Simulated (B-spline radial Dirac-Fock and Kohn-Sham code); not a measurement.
# How core holes in Ra³⁺ decay

System: Ra³⁺ in the configuration [Xe] 4f14 5d10 6s2 6p5.

Method: one-electron (LDA, Dirac) transition rates at Dirac-Fock energies. Computed with a B-spline atomic structure program.

Partial widths are in eV. Coster-Kronig decay leaves a hole in the same principal shell; its rates are the weakest part of the model, often 1.5 to 2.5 times too large and more for N holes. Holes without an open Auger channel, or with an unreliable SCF state, are not listed.

```csv
hole,radiative,Auger,Coster-Kronig,total,fluorescence yield,lifetime (fs)
K (1s),75.9,1.92,0,77.8,0.975,0.00846
L1 (2s),1.96,2.18,11.3,15.4,0.127,0.0428
L2 (2p1/2),3.38,3.07,0.825,7.27,0.465,0.0905
L3 (2p3/2),2.90,4.36,0,7.26,0.399,0.0907
M1 (3s),0.0869,1.51,17.4,19.0,0.00457,0.0346
M2 (3p1/2),0.0958,1.62,12.4,14.1,0.00677,0.0465
M3 (3p3/2),0.105,2.18,7.76,10.0,0.0105,0.0655
M4 (3d3/2),0.132,2.96,0.200,3.29,0.0402,0.200
M5 (3d5/2),0.123,3.15,0,3.27,0.0377,0.201
N1 (4s),0.00444,0.352,13.4,13.7,0.000324,0.0480
N2 (4p1/2),0.00588,0.378,12.8,13.2,0.000445,0.0498
N3 (4p3/2),0.00411,0.423,8.50,8.93,0.000461,0.0737
N4 (4d3/2),0.00313,0.534,5.45,5.99,0.000522,0.110
N5 (4d5/2),0.00249,0.610,5.53,6.14,0.000406,0.107
N6 (4f5/2),6.99e-05,0.110,0,0.110,0.000636,6.00
N7 (4f7/2),6.40e-05,0.101,0,0.101,0.000634,6.52
```
